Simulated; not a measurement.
Ideal-gas functions of ClH3OS2Si, SMILES `O[Si](S)(S)Cl` at 298.15 K and 1 bar, from a frequency run at PBE0-D4/def2-TZVP.

Molar mass 146.7 g/mol, point group C1 (symmetry number 1), electronic degeneracy 1, moments of inertia 269.091, 299.664, 400.643 u Å². Harmonic wavenumbers (cm⁻¹, unscaled): 91, 153, 173, 204, 240, 262, 285, 311, 431, 572, 579, 753, 763, 850, 947, 2701, 2715, 3909.

Use S(trans) = R[1.5 ln M + 2.5 ln T − 1.1517]; rotational temperatures θ = 24.2544 K / I; S(rot) = R[ln(√π/σ · √(T³/θAθBθC)) + 1.5]; for each mode x = 1.438777 ν̃/T, S = R[x/(eˣ − 1) − ln(1 − e⁻ˣ)] and H = RT x/(eˣ − 1); 1 cm⁻¹ = 0.0119627 kJ/mol; R = 8.31446 J/(mol·K).

Q: By hand: the entropy, in J/(mol·K).

A: Translation 171.1. Rotation: θ = 0.0901, 0.0809, 0.0605 K, giving 120.4. Vibration, mode by mode: 15.22, 11.02, 10.05, 8.77, 7.54, 6.90, 6.29, 5.68, 3.58, 2.09, 2.04, 1.04, 1.00, 0.71, 0.48, 0.00, 0.00, 0.00, in all 82.4. Electronic 0.0. Sum 373.9 J/(mol·K).

Q: By hand: H − E and G − E in kJ/mol, counted from the electronic energy.

A: Zero-point energy ½ × 15939 × 0.0119627 = 95.3; thermal vibration 13.9; translation, rotation and pV give 4 RT = 9.9. H − E = 119.1 kJ/mol, and G − E = 119.1 − 298.15 × 373.9/1000 = 7.6 kJ/mol.

Vibration gives 22 % of the entropy, 15.2 J/(mol·K) of it from the mode under 150 cm⁻¹: soft modes count most, and the harmonic formula is weakest for them. The sum counts one conformer and one mirror image; others add a mixing term.

Wall-clock times of runs on this molecule (8 atoms): PBE0-D4/def2-TZVP relaxation, 43 s; PBE0-D4/def2-TZVP vibrational analysis, 2 min. They ran on 4 threads (processor not recorded). The program was a development build.
